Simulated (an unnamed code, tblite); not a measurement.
Cost and result up the ladder for In₁₀As₁₁H₂₈⁺, a nanocrystal cut from wurtzite InAs (hydrogen-capped) (49 atoms). Total charge 1; singlet. Geometry: PBE-D4/def2-SVP.

Cartesian coordinates in Å:
```
As 3.616 2.268 -1.366
In 3.049 4.824 -0.351
As 2.747 -2.143 -2.243
In 3.397 -3.955 -0.321
In 1.948 0.179 -1.280
As 1.215 0.075 1.285
As 0.545 4.049 0.439
In 0.487 2.384 2.524
As 0.758 -4.102 0.610
In -0.488 -1.936 1.551
As -1.161 -2.051 4.129
As -1.987 1.710 3.296
In -2.143 0.176 5.553
In 1.552 -2.760 -4.618
As -0.312 1.073 -2.384
In -1.042 3.550 -1.626
As -0.991 -2.853 -3.487
In -2.285 -0.740 -2.457
As -2.595 -1.106 0.186
As -3.399 2.887 -0.443
In -3.758 0.982 1.454
H 4.912 1.703 -0.788
H 4.082 2.311 -2.819
H 4.050 4.897 1.054
H 2.857 5.767 -1.787
H 4.139 -1.698 -2.702
H 4.110 -3.107 1.011
H 3.667 -5.484 -1.075
H 2.459 -0.461 1.994
H -0.074 5.328 1.006
H 1.561 2.781 3.828
H 0.569 -5.131 1.722
H -0.236 -4.725 -0.368
H 0.081 -2.669 4.766
H -2.044 -3.293 4.230
H -2.583 3.049 3.738
H -0.801 0.564 6.568
H -3.802 -0.242 5.793
H 1.927 -4.404 -4.990
H 1.454 -1.291 -5.530
H 0.059 1.218 -3.860
H -1.219 4.712 -2.898
H -1.122 -3.955 -2.437
H -1.990 -3.452 -4.475
H -3.746 -0.239 -3.247
H -3.605 -2.245 0.327
H -4.002 4.168 0.129
H -4.445 2.672 -1.536
H -5.412 0.713 1.894
```

The unnamed code on 11 threads of AMD EPYC 7R13 on a shared host and a whole NVIDIA H100 80GB HBM3; xTB runs through tblite. Times are rough, summed over both states, and most runs start from the orbitals of an earlier one. PBE0-D4/def2-TZVP serves as the yardstick here, not as an exact answer. The other state is a doublet.

In the def2 sets In takes a core potential; there is no spin–orbit coupling. The xTB rows come from tblite. B3LYP takes the VWN-RPA correlation. Single mean-field runs in def2-TZVP are fitted with def2-universal-jkfit. HOMO above LUMO, or a gap near zero within one spin, warns that the state may not be the lowest or that an electron is smeared out.

Raw xTB energies of ions are shifted by several eV.

```json
{"level": "GFN2-xTB", "functions": "217", "wall time": "–", "vertical IE (eV)": "13.70", "difference from PBE0-D4/def2-TZVP (eV)": "3.59", "remarks": "–"}
{"level": "GFN1-xTB", "functions": "245", "wall time": "–", "vertical IE (eV)": "12.95", "difference from PBE0-D4/def2-TZVP (eV)": "2.83", "remarks": "–"}
{"level": "PBE-D4/def2-TZVP (with forces)", "functions": "1196", "wall time": "24 s", "vertical IE (eV)": "9.65", "difference from PBE0-D4/def2-TZVP (eV)": "-0.46", "remarks": "gap within one spin near zero (+2 doublet)"}
{"level": "PBE0-D4/def2-TZVP", "functions": "1196", "wall time": "45 s", "vertical IE (eV)": "10.12", "difference from PBE0-D4/def2-TZVP (eV)": "0.00", "remarks": "–"}
{"level": "B3LYP-D4/def2-TZVP (with forces)", "functions": "1196", "wall time": "57 s", "vertical IE (eV)": "10.07", "difference from PBE0-D4/def2-TZVP (eV)": "-0.05", "remarks": "–"}
```
